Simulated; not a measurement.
Reactions of `N[BH][SnH]([F])[Cl]`.

Gas-phase electronic energies from the program, PBE0-D4/def2-TZVP geometries. CCSD(T)/CBS is the MP2 limit (def2-TZVPP, def2-QZVPP) plus CCSD(T) − MP2 in def2-TZVPP, frozen cores. This one scheme is used for every species. Functionals use def2-TZVPP. def2 core potentials past Kr. For Br, Ge, Sb, Sn outer-core shells are correlated without core-valence functions, which leaves a few kJ/mol of doubt a bond. Scalar relativity is left out up to krypton. Each species was taken in one conformer, which may not be the lowest.

```tsv
reaction	B2PLYP (kJ/mol)	RPA@PBE/def2-TZVPP (kJ/mol)	B97M-V (kJ/mol)	CCSD(T)/def2-SVP (kJ/mol)
`N[BH][SnH]([F])[Cl]` + `C[NH][GeH3]` → `CNBN` + `[F][SnH]([Cl])[GeH3]`	-131	-112	-129	-127
`N[BH][SnH]([F])[Cl]` + `C[S][SbH2]` → `C[S][SnH]([F])[Cl]` + `N[BH][SbH2]`	-6	-7	-7	-14
`N[BH][SnH]([F])[Cl]` + HBr → `[F][SnH]([Cl])[Br]` + `BN`	-78	-65	-81	-68
`N[BH][SnH]([F])[Cl]` + `FC(F)Cl` → `NBC(F)F` + `[F][SnH]([Cl])[Cl]`	-114	-106	-118	-111
`N[BH][SnH]([F])[Cl]` + `COCF` → `C[O][SnH]([F])[Cl]` + `NBCF`	-40	-33	-47	-24
`N[BH][SnH]([F])[Cl]` + `C[S][Al]([Cl])[Cl]` → `N[BH][Al]([Cl])[Cl]` + `C[S][SnH]([F])[Cl]`	77	74	75	76
```

**Question.** Give the CCSD(T)/CBS values in the same order. (Best estimate.)

**Answer.** The calculation gave: -126, -10, -77, -114, -43, 76 kJ/mol.

Largest T1 diagnostic: 0.014, for `N[BH][SbH2]`.

Wall times of runs on species here (2 to 11 atoms): PBE0-D4/def2-TZVPP single point (18 runs), 0.5 to 17 s each; B97M-V/def2-TZVPP single point (18 runs), 1.4 to 26 s each; PBE0-D4/def2-TZVP relaxation (18 runs), 2.5 to 98 s each; CCSD(T)/def2-TZVPP single point (18 runs), 0.89 s to 4 min each. They ran on 2 to 4 threads of various AMD EPYC and Arm Neoverse processors (where recorded). Some hosts were shared, and the program was a development build.
